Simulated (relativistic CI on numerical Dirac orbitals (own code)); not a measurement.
# Inner-shell lines of Fl101+

Calculated at this level of theory: Dirac-Coulomb-Breit CI, separate exchange-only KLI orbitals for each configuration, model QED (radiative potential, 1s self-energy scaled to tabulated hydrogen-like ionisation energies up to Z = 110 and extrapolated), valence Slater integrals scaled by 0.9 (own radial code, finite nucleus).

CI space (outside the closed core 2s2 2p6): 1s²3s²3p, 1s3s²3p², 1s3s²3p4p, 1s3s3p³, 1s3s3p²4p, 1s²3s3p². Levels of other configurations are missing.

The table holds the strongest lines. The upper levels have an inner-shell vacancy. Auger decay, open to those above the ionisation limit, is not computed, and radiative decays to configurations outside the model are missing too. Absolute energies can be off by a few tenths of a per cent, and at this charge the scaling can make term splittings too narrow, so close lines can change order. LS names give the leading component, which can be well under half, for lower levels too. Brackets number the levels in order of energy.

| λ (Å) | Upper | Lower | A (s⁻¹) | gA (s⁻¹) |
| --- | --- | --- | --- | --- |
| 0.0648044 | 1s3s²3p² ⁴P1/2 [11] | 1s²3s²3p ²P°1/2 [1] | 1.80e+16 | 3.59e+16 |
| 0.0648034 | 1s3s3p³ ⁴P°5/2 [16] | 1s²3s3p² ²D5/2 [5] | 8.18e+15 | 4.91e+16 |
| 0.0647932 | 1s3s3p³ ⁴P°5/2 [16] | 1s²3s3p² ⁴P3/2 [4] | 9.31e+15 | 5.59e+16 |
| 0.0647877 | 1s3s3p³ ²P°3/2 [17] | 1s²3s3p² ²D5/2 [5] | 8.16e+15 | 3.26e+16 |
| 0.0647819 | 1s3s²3p² ²D5/2 [12] | 1s²3s²3p ²P°3/2 [3] | 1.19e+16 | 7.16e+16 |
| 0.0647813 | 1s3s²3p² ⁴P3/2 [13] | 1s²3s²3p ²P°3/2 [3] | 1.15e+16 | 4.59e+16 |
| 0.0647789 | 1s3s²3p² ²P1/2 [14] | 1s²3s²3p ²P°3/2 [3] | 1.20e+16 | 2.40e+16 |
| 0.0647544 | 1s3s3p³ ²P°3/2 [19] | 1s²3s3p² ²D5/2 [5] | 6.53e+15 | 2.61e+16 |
| 0.063678 | 1s3s3p³ ²P°3/2 [17] | 1s²3s3p² ⁴P1/2 [2] | 2.21e+16 | 8.85e+16 |
| 0.063667 | 1s3s3p³ ²P°1/2 [18] | 1s²3s3p² ⁴P1/2 [2] | 2.70e+16 | 5.41e+16 |
| 0.0636622 | 1s3s²3p² ⁴P3/2 [13] | 1s²3s²3p ²P°1/2 [1] | 1.10e+16 | 4.40e+16 |
| 0.0636599 | 1s3s²3p² ²P1/2 [14] | 1s²3s²3p ²P°1/2 [1] | 2.73e+16 | 5.47e+16 |
| 0.0636599 | 1s3s3p³ ⁶S°5/2 [23] | 1s²3s3p² ²D5/2 [5] | 6.28e+15 | 3.77e+16 |
| 0.0636589 | 1s3s3p³ ⁴D°7/2 [24] | 1s²3s3p² ²D5/2 [5] | 7.02e+15 | 5.62e+16 |
| 0.0636501 | 1s3s3p³ ⁶S°5/2 [23] | 1s²3s3p² ⁴P3/2 [4] | 4.01e+15 | 2.41e+16 |
| 0.0636467 | 1s3s3p³ ²S°1/2 [29] | 1s²3s3p² ²P1/2 [6] | 2.30e+16 | 4.59e+16 |
| 0.0636384 | 1s3s²3p² ²D3/2 [15] | 1s²3s²3p ²P°1/2 [1] | 1.64e+16 | 6.54e+16 |
| 0.0636374 | 1s3s3p³ ⁴S°3/2 [25] | 1s²3s3p² ⁴P3/2 [4] | 3.23e+16 | 1.29e+17 |
| 0.0636365 | 1s3s3p³ ⁴P°3/2 [26] | 1s²3s3p² ²D5/2 [5] | 1.54e+16 | 6.14e+16 |
| 0.0636361 | 1s3s3p³ ⁴D°5/2 [27] | 1s²3s3p² ²D5/2 [5] | 2.12e+16 | 1.27e+17 |
| 0.0636243 | 1s3s²3p² ⁴P5/2 [20] | 1s²3s²3p ²P°3/2 [3] | 6.92e+15 | 4.15e+16 |
| 0.0636222 | 1s3s3p³ ⁴P°1/2 [28] | 1s²3s3p² ⁴P3/2 [4] | 1.77e+16 | 3.53e+16 |
| 0.0636158 | 1s3s²3p² ²P3/2 [21] | 1s²3s²3p ²P°3/2 [3] | 4.11e+16 | 1.64e+17 |
| 0.0636131 | 1s3s3p³ ²D°3/2 [32] | 1s²3s3p² ²P1/2 [6] | 1.14e+16 | 4.54e+16 |
| 0.0636096 | 1s3s²3p² ²S1/2 [22] | 1s²3s²3p ²P°3/2 [3] | 2.06e+16 | 4.11e+16 |
| 0.0636036 | 1s3s3p³ ²D°5/2 [31] | 1s²3s3p² ²D5/2 [5] | 7.97e+15 | 4.78e+16 |
| 0.0616405 | 1s3s3p²4p ⁴D°7/2 [56] | 1s²3s3p² ²D5/2 [5] | 4.07e+15 | 3.26e+16 |
| 0.0615995 | 1s3s²3p4p ²D5/2 [52] | 1s²3s²3p ²P°3/2 [3] | 4.12e+15 | 2.47e+16 |
| 0.0612412 | 1s3s3p²4p ⁴P°3/2 [49] | 1s²3s3p² ⁴P1/2 [2] | 7.11e+15 | 2.84e+16 |
| 0.0612168 | 1s3s²3p4p ²D3/2 [45] | 1s²3s²3p ²P°1/2 [1] | 6.26e+15 | 2.50e+16 |
| 0.0612111 | 1s3s3p²4p ⁴D°7/2 [83] | 1s²3s3p² ²D5/2 [5] | 3.59e+15 | 2.87e+16 |
| 0.0612026 | 1s3s3p²4p ⁴P°5/2 [82] | 1s²3s3p² ⁴P3/2 [4] | 4.47e+15 | 2.68e+16 |
| 0.0611751 | 1s3s²3p4p ²D5/2 [74] | 1s²3s²3p ²P°3/2 [3] | 7.47e+15 | 4.48e+16 |
| 0.0611685 | 1s3s²3p4p ²P3/2 [76] | 1s²3s²3p ²P°3/2 [3] | 6.92e+15 | 2.77e+16 |
| 0.0611671 | 1s3s3p²4p ²F°7/2 [97] | 1s²3s3p² ²D5/2 [5] | 4.82e+15 | 3.86e+16 |

Run time: the run behind this took 0.27 s (wall time) on one thread (processor not recorded).
